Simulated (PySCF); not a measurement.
Run record: geometry optimisation, `C[Te](C)(F)F` (TeF2Me2).

Method: PBE0-D3(BJ)/def2-SVP geometry optimisation, gas phase, def2 core potentials past Kr (PySCF 2.14.0). Start geometry: GFN2-xTB. A driver script takes a list of jobs; this job's settings line and coordinates (Å) are shown.

Input:
```
{"job": {"xc": "PBE0", "basis": "def2-SVP", "d3": "d3bj", "grid": 1, "maxiter": 30, "shake": 0.03, "kind": "geom"}, "charge": 0, "multiplicity": 1}
Te    -0.667480    -1.026750     0.029130
F     -0.556660    -0.693820     2.049680
F     -0.612720    -0.748130    -2.057240
C      1.483330    -0.790190    -0.010510
H      1.791440    -1.813430    -0.117710
H      1.674760    -0.324090     0.926180
H      1.689070    -0.205670    -0.859720
C     -1.081210     1.146890    -0.021050
H     -2.202530     1.293780     0.142340
H     -0.777380     1.515790    -0.919580
H     -0.642570     1.560120     0.869360
```

Output:
```
step   0  E = -547.00885461  max force = 0.060009
step   1  E = -547.02558792  max force = 0.016173
step   2  E = -547.02779019  max force = 0.009037
step   3  E = -547.02826579  max force = 0.002660
step   4  E = -547.02834408  max force = 0.001234
step   5  E = -547.02836146  max force = 0.000508
step   6  E = -547.02836475  max force = 0.000203
optimisation converged
```

Energies in Eh; «max force» is the largest Cartesian gradient component in Eh/bohr.

**Question.** How much energy does the optimisation release, in kJ/mol?

**Answer.** E(step 0) − E(last step) = 0.019510 Eh, which is 51.2 kJ/mol.

**Question.** Give the first gradient maximum in eV/Å.

**Answer.** With 1 Eh/bohr = 51.422 eV/Å, 3.086 eV/Å.

Main results: final energy -547.02836 Eh after 6 steps; dipole 0.95 D.

**Question.** Give the final coordinates.

**Answer.** 0.059 Å rms from the input after alignment:
```
atom  x, y, z in Å
Te1   -0.6946   -0.9422    0.0198
F2    -0.5462   -0.7505    2.0131
F3    -0.5852   -0.7858   -1.9791
C4     1.4164   -0.7858   -0.0114
H5     1.8415   -1.7926   -0.1136
H6     1.7134   -0.3358    0.9432
H7     1.6787   -0.1752   -0.8836
C8    -1.1265    1.1306    0.0110
H9    -2.2120    1.2631    0.1047
H10   -0.7723    1.5213   -0.9501
H11   -0.6152    1.5674    0.8770
```

**Question.** How long does this job take on one thread, AMD EPYC 7R13 (x86_64), no GPU, on a shared host? And the peak memory of the process?

**Answer.** About 35 s, with 0.45 GiB resident at the peak, the Python interpreter and its libraries included.
Labels such as C1 count atoms from 1, the log's own numbers from 0.
